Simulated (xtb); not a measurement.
xtb input (GFN2-xTB):

```bash
xtb mol.xyz --gfn 2 --ohess tight --chrg 0 --uhf 1
```
mol.xyz:
```
4

W      0.07688566     0.17432519     0.09153769
O      1.57282786    -0.39469977    -0.53489127
O     -0.51348421    -0.77039108     1.41039673
F     -1.12210269     0.97984255    -1.02349998
```

Output:

```
-----------------------------------------------------------
     |                   =====================                   |
     |                           x T B                           |
     |                   =====================                   |
     |                         S. Grimme                         |
     |          Mulliken Center for Theoretical Chemistry        |
     |                    University of Bonn                     |
      -----------------------------------------------------------

   xtb is free software: you can redistribute it and/or modify it under
   the terms of the GNU Lesser General Public License as published by
   the Free Software Foundation, either version 3 of the License, or
   (at your option) any later version.

   xtb is distributed in the hope that it will be useful,
   but WITHOUT ANY WARRANTY; without even the implied warranty of
   MERCHANTABILITY or FITNESS FOR A PARTICULAR PURPOSE.  See the
   GNU Lesser General Public License for more details.

   Cite this work as:
   * C. Bannwarth, E. Caldeweyher, S. Ehlert, A. Hansen, P. Pracht,
     J. Seibert, S. Spicher, S. Grimme, WIREs Comput. Mol. Sci., 2020, 11,
     e01493. DOI: 10.1002/wcms.1493

   for GFN2-xTB:
   * C. Bannwarth, S. Ehlert and S. Grimme., J. Chem. Theory Comput., 2019,
     15, 1652-1671. DOI: 10.1021/acs.jctc.8b01176
   for GFN1-xTB:
   * S. Grimme, C. Bannwarth, P. Shushkov, J. Chem. Theory Comput., 2017,
     13, 1989-2009. DOI: 10.1021/acs.jctc.7b00118
   for GFN0-xTB:
   * P. Pracht, E. Caldeweyher, S. Ehlert, S. Grimme, ChemRxiv, 2019, preprint.
     DOI: 10.26434/chemrxiv.8326202.v1
   for GFN-FF:
   * S. Spicher and S. Grimme, Angew. Chem. Int. Ed., 2020, 59, 15665-15673.
     DOI: 10.1002/anie.202004239

   for ALPB and GBSA implicit solvation:
   * S. Ehlert, M. Stahn, S. Spicher, S. Grimme, J. Chem. Theory Comput.,
     2021, 17, 4250-4261. DOI: 10.1021/acs.jctc.1c00471

   for ddCOSMO and CPCM-X implicit solvation:
   * M. Stahn, S. Ehlert, S. Grimme, J. Phys. Chem. A,
     2023, XX, XXXX-XXXX. DOI: 10.1021/acs.jpca.3c04382

   for DFT-D4:
   * E. Caldeweyher, C. Bannwarth and S. Grimme, J. Chem. Phys., 2017,
     147, 034112. DOI: 10.1063/1.4993215
   * E. Caldeweyher, S. Ehlert, A. Hansen, H. Neugebauer, S. Spicher,
     C. Bannwarth and S. Grimme, J. Chem. Phys., 2019, 150, 154122.
     DOI: 10.1063/1.5090222
   * E. Caldeweyher, J.-M. Mewes, S. Ehlert and S. Grimme, Phys. Chem. Chem. Phys.
     2020, 22, 8499-8512. DOI: 10.1039/D0CP00502A

   for sTDA-xTB:
   * S. Grimme and C. Bannwarth, J. Chem. Phys., 2016, 145, 054103.
     DOI: 10.1063/1.4959605

   in the mass-spec context:
   * V. Asgeirsson, C. Bauer and S. Grimme, Chem. Sci., 2017, 8, 4879.
[...]
 q only:       -2.127       2.005       2.941       2.109       3.400      -0.813
  q+dip:       -2.249       1.664       3.305       1.708       3.040      -1.056
   full:       -2.260       1.664       3.302       1.855       3.068      -1.042

           -------------------------------------------------
          |                Geometry Summary                 |
           -------------------------------------------------

      molecular mass/u    :      234.8389905
   center of mass at/Å    :        0.0399425       0.1124783       0.0471643
  moments of inertia/u·Å² :        0.6827163E+02   0.8761431E+02   0.1507983E+03
rotational constants/cm⁻¹ :        0.2469200E+00   0.1924073E+00   0.1117893E+00

 * 3 selected distances

     #   Z          #   Z                                           value/Å
     1  74 W        2   8 O                                       1.6932330 (min)
     1  74 W        3   8 O                                       1.6932401
     1  74 W        4   9 F                                       1.8135782 (max)

 * 2 distinct bonds (by element types)

   Z      Z             #   av. dist./Å        max./Å        min./Å
   8 O   74 W           2     1.6932366     1.6932401     1.6932330
   9 F   74 W           1     1.8135782     1.8135782     1.8135782

           -------------------------------------------------
          |               Frequency Printout                |
           -------------------------------------------------
 projected vibrational frequencies (cm⁻¹)
eigval :       -0.00    -0.00    -0.00    -0.00     0.00     0.00
eigval :      109.51   194.13   237.76   458.40   800.39   807.21
 reduced masses (amu)
   1: 44.22   2: 32.62   3:113.12   4:112.69   5: 51.78   6:142.59   7: 52.34   8: 34.40
   9: 31.75  10: 31.25  11: 23.68  12: 34.09
 IR intensities (km·mol⁻¹)
   1:  6.43   2:  3.20   3:  0.28   4:  1.12   5:  1.95   6:  0.35   7: 21.97   8: 14.61
   9: 29.00  10: 43.31  11: 25.20  12: 35.78
 Raman intensities (Ä⁴*amu⁻¹)
   1:  0.00   2:  0.00   3:  0.00   4:  0.00   5:  0.00   6:  0.00   7:  0.00   8:  0.00
   9:  0.00  10:  0.00  11:  0.00  12:  0.00
 output can be read by thermo (or use thermo option).
 writing <g98.out> molden fake output.
 recommended (thermochemical) frequency scaling factor: 1.0
           -------------------------------------------------
          |             Thermodynamic Functions             |
           -------------------------------------------------

cs  symmetry found (for desy threshold:  0.10E+00) used in thermo

          ...................................................
          :                      SETUP                      :
          :.................................................:
          :  # frequencies                           6      :
          :  # imaginary freq.                       0      :
          :  linear?                             false      :
Note: The following floating-point exceptions are signalling: IEEE_UNDERFLOW_FLAG IEEE_DENORMAL
normal termination of xtb
          :  only rotor calc.                    false      :
          :  symmetry                               cs      :
          :  rotational number                       1      :
          :  scaling factor                  1.0000000      :
          :  rotor cutoff                   50.0000000 cm⁻¹ :
          :  imag. cutoff                  -20.0000000 cm⁻¹ :
          :.................................................:

    mode    ω/cm⁻¹     T·S(HO)/kcal·mol⁻¹    T·S(FR)/kcal·mol⁻¹   T·S(vib)
   ------------------------------------------------------------------------
       1    109.51    -0.97723 ( 95.83%)    -0.82386 (  4.17%)    -0.97084
       2    194.13    -0.65237 ( 99.56%)    -0.65445 (  0.44%)    -0.65238
       3    237.76    -0.54250 ( 99.80%)    -0.59443 (  0.20%)    -0.54261
   ------------------------------------------------------------------------

   temp. (K)  partition function   enthalpy   heat capacity  entropy
                                   cal/mol     cal/K/mol   cal/K/mol   J/K/mol
 298.15  VIB   6.87                 1381.729      8.159      8.444
         ROT  0.726E+05              888.752      2.981     25.222
         INT  0.499E+06             2270.481     11.140     33.666
         TR   0.348E+28             1481.254      4.968     42.244
         TOT                        3751.7351    16.1083    75.9099   317.6068

       T/K    H(0)-H(T)+PV         H(T)/Eh          T*S/Eh         G(T)/Eh
   ------------------------------------------------------------------------
    298.15    0.597877E-02    0.119188E-01    0.360672E-01   -0.241484E-01
   ------------------------------------------------------------------------

         :::::::::::::::::::::::::::::::::::::::::::::::::::::
         ::                  THERMODYNAMIC                  ::
         :::::::::::::::::::::::::::::::::::::::::::::::::::::
         :: total free energy         -15.328365861281 Eh   ::
         ::.................................................::
         :: total energy              -15.304217483477 Eh   ::
         :: zero point energy           0.005940074022 Eh   ::
         :: G(RRHO) w/o ZPVE           -0.030088451826 Eh   ::
         :: G(RRHO) contrib.           -0.024148377803 Eh   ::
         :::::::::::::::::::::::::::::::::::::::::::::::::::::

optimized geometry written to: xtbopt.xyz

           -------------------------------------------------
          | TOTAL ENERGY              -15.304217483477 Eh   |
          | TOTAL ENTHALPY            -15.292298639016 Eh   |
          | TOTAL FREE ENERGY         -15.328365861281 Eh   |
          | GRADIENT NORM               0.000134529437 Eh/α |
          | HOMO-LUMO GAP               1.996764298539 eV   |
           -------------------------------------------------

------------------------------------------------------------------------
------------------------------------------------------------------------
 total:
 SCF:
 ANC optimizer:
 analytical hessian:
```
